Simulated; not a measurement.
All-electron atom: neutral germanium in [Ar] 3d10 4s2 4p2. Method: scalar-relativistic Kohn-Sham, r2SCAN, spin-polarised, spherical densities, finite nucleus; open shells are filled with parallel spins first; meta-GGA in the generalised Kohn-Sham scheme; Fermi nuclear charge, rms radius 4.0742 fm; computed with a radial shooting solver on a logarithmic mesh with Libxc functionals.

X-ray form factor f0, the Fourier transform of the density (f0(0) = 32):

sin(theta)/lambda (1/angstrom),f0 (electrons)
0.05,31.299
0.1,29.583
0.15,27.539
0.2,25.565
0.25,23.756
0.3,22.080
0.4,18.990
0.5,16.195
0.6,13.763
0.8,10.167
1,8.041
1.25,6.616
1.5,5.769
2,4.440

Timing: the calculation behind this took 0.24 s (wall time) on one thread of Arm Neoverse N1. The host was shared, so the time is rough.
